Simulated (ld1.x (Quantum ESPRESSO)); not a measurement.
## Cd: PAW pseudisation with LDA (PZ), scalar-relativistic reference atom.

The input file (ld1.x (Quantum ESPRESSO) 7.5):

```
&input
   title='Cd', zed=48., rel=1, dft='PZ', iswitch=3,
   config='[Kr] 4d10 5s2 5p0',
   nld=3, rlderiv=3.25, eminld=-3.0, emaxld=5.0, deld=0.02
 /
 &inputp
   pseudotype=3, lpaw=.true., tm=.true., lloc=-1, rcloc=1.90,
   nlcc=.true., new_core_ps=.true., rcore=1.00,
   which_augfun='PSQ', rmatch_augfun_nc=.true.,
   file_pseudopw='Cd.UPF', file_wfcaegen='ae.wfc', file_wfcncgen='nc.wfc', file_beta='beta', file_chi='chi', file_wfcusgen='us.wfc'
 /
6
5S  1  0   2.00   0.00  2.05  2.20  0.0
5S  1  0   0.00   3.15  2.05  2.20  0.0
5P  2  1   0.00   0.00  2.20  3.00  0.0
5P  2  1   0.00   4.75  2.20  3.00  0.0
4D  3  2  10.00   0.00  1.60  1.70  0.0
4D  3  2   0.00   0.50  1.60  1.70  0.0
 &test
   configts(1)='4d10 5s2 5p0'
 /
```

Command:

```bash
ld1.x < Cd.in > Cd.out
```

Output (shortened: banner, matrices, multipoles, cross overlaps and the repeated all-electron block are left out):

```
Program LD1 v.7.5
     --------------------------- All-electron run ----------------------------

     Cd
     scalar relativistic calculation

     atomic number is 48.00
     dft =PZ   lsd =0 sic =0 latt =0  beta=0.20 tr2=1.0E-14
     Exchange-correlation= PZ
                           (   1   1   0   0   0   0   0)
     mesh =1239 r(mesh) =  99.86297 a.u. xmin = -7.00 dx = 0.01250
     1 Ry =  13.60569312 eV, c = 137.03599908

     n l     nl                  e(Ry)          e(Ha)          e(eV)
     1 0     1S 1( 2.00)     -1947.2329      -973.6165    -26493.4535
     2 0     2S 1( 2.00)      -289.1580      -144.5790     -3934.1949
     2 1     2P 1( 6.00)      -259.6260      -129.8130     -3532.3916
     3 0     3S 1( 2.00)       -53.8567       -26.9283      -732.7574
     3 1     3P 1( 6.00)       -44.1687       -22.0843      -600.9454
     4 0     4S 1( 2.00)        -7.7793        -3.8896      -105.8426
     4 1     4P 1( 6.00)        -4.9234        -2.4617       -66.9860
     3 2     3D 1(10.00)       -28.9592       -14.4796      -394.0100
     4 2     4D 1(10.00)        -0.8743        -0.4372       -11.8957
     5 0     5S 1( 2.00)        -0.4381        -0.2191        -5.9613
     5 1     5P 1( 0.00)        -0.0978        -0.0489        -1.3302

     final scf error:  7.1E-15 reached in  24 iterations

     Etot =  -11179.219158 Ry,   -5589.609579 Ha, -152101.025213 eV

     Ekin =   11629.873110 Ry,    5814.936555 Ha,  158232.484588 eV
     Encl =  -27039.620360 Ry,  -13519.810180 Ha, -367892.776776 eV
     Eh   =    4528.931538 Ry,    2264.465769 Ha,   61619.252685 eV
     Exc  =    -298.403446 Ry,    -149.201723 Ha,   -4059.985710 eV

     normalization and overlap integrals

     s(1S/1S) =  1.000000  <r> =   0.0304  <r2> =    0.0013  r(max) =   0.0198
     s(2S/2S) =  1.000000  <r> =   0.1318  <r2> =    0.0205  r(max) =   0.1112
     s(2P/2P) =  1.000000  <r> =   0.1149  <r2> =    0.0161  r(max) =   0.0888
     s(3S/3S) =  1.000000  <r> =   0.3590  <r2> =    0.1474  r(max) =   0.3259
     s(3P/3P) =  1.000000  <r> =   0.3576  <r2> =    0.1484  r(max) =   0.3178
     s(4S/4S) =  1.000000  <r> =   0.8784  <r2> =    0.8751  r(max) =   0.7916
     s(4P/4P) =  1.000000  <r> =   0.9598  <r2> =    1.0568  r(max) =   0.8427
     s(3D/3D) =  1.000000  <r> =   0.3350  <r2> =    0.1335  r(max) =   0.2668
     s(4D/4D) =  1.000000  <r> =   1.2925  <r2> =    2.0445  r(max) =   0.9790
     s(5S/5S) =  1.000000  <r> =   2.8667  <r2> =    9.5110  r(max) =   2.3194
     s(5P/5P) =  1.000000  <r> =   4.3420  <r2> =   22.6485  r(max) =   3.2505

     ------------------------ End of All-electron run ------------------------

     --------------------- Generating PAW atomic setup --------------------

      Generating local potential from pseudized AE potential:
      Matching radius rcloc =   1.9000

      Local pseudo, rcloc= 1.923 Estimated cut-off energy=     6.80 Ry

      Computing core charge for nlcc:

       r > 1.00 : true rho core
      Core charge pseudized with two Bessel functions
      Integrated core pseudo-charge :  12.02
      Wfc-us  5S rcutus= 2.179  Estimated cut-off energy=     9.15 Ry
      Wfc-us  5S rcutus= 2.179  Estimated cut-off energy=    15.95 Ry
      Wfc-us  5P rcutus= 3.016  Estimated cut-off energy=     8.14 Ry
      Wfc-us  5P rcutus= 3.016  Estimated cut-off energy=     8.97 Ry
      Wfc-us  4D rcutus= 1.697  Estimated cut-off energy=    40.70 Ry
      Wfc-us  4D rcutus= 1.697  Estimated cut-off energy=    56.49 Ry

     Required augmentation: PSQ   radius:    3.000000

     Q pseudized with Bessel functions
     Expected ecutrho=     168.9358 due to l1=  2   l2=  2

     Estimated PAW energy = -371.643342 Ryd

     ------------------- End of pseudopotential generation -------------------

     Computing logarithmic derivative in   3.23028
     Computing logarithmic derivative in   3.23028
     Computing the partial wave expansion
     R is outside the sphere for l=    0 j= 0.00
     R is outside the sphere for l=    0 j= 0.00
     R is outside the sphere for l=    1 j= 0.00
     R is outside the sphere for l=    1 j= 0.00
     R is outside the sphere for l=    2 j= 0.00
     R is outside the sphere for l=    2 j= 0.00

     ---------------------- Testing the pseudopotential ----------------------

     Cd
     scalar relativistic calculation

     atomic number is 48.00   valence charge is 12.00
     dft = SLA  PZ   NOGX NOGC   lsd =0 sic =0 latt =0  beta=0.20 tr2=1.0E-14
     mesh =1239 r(mesh) =  99.86297 xmin = -7.00 dx = 0.01250

     n l     nl             e AE (Ry)        e PS (Ry)    De AE-PS (Ry)
     3 2     4D   1(10.00)       -0.87432       -0.87432        0.00001
     1 0     5S   1( 2.00)       -0.43815       -0.43815        0.00000
     2 1     5P   1( 0.00)       -0.09777       -0.09777        0.00000

     eps = 1.2E-17  iter =  4

     Etot =  -11179.219158 Ry,   -5589.609579 Ha, -152101.025213 eV
     Etotps =  -371.643362 Ry,    -185.821681 Ha,   -5056.465534 eV

     Ekin =     188.309191 Ry,      94.154595 Ha,    2562.077059 eV
     Encl =    -349.253654 Ry,    -174.626827 Ha,   -4751.838040 eV
     Ehrt =      87.704537 Ry,      43.852268 Ha,    1193.281015 eV
     Ecxc =    -298.403435 Ry,    -149.201718 Ha,   -4059.985567 eV
     (Ecc =     -23.005547 Ry,     -11.502774 Ha,    -313.006414 eV)

     ---------------------- End of pseudopotential test ----------------------
```

Generation and configuration tests took about 6.3 s on one core of a shared server CPU.
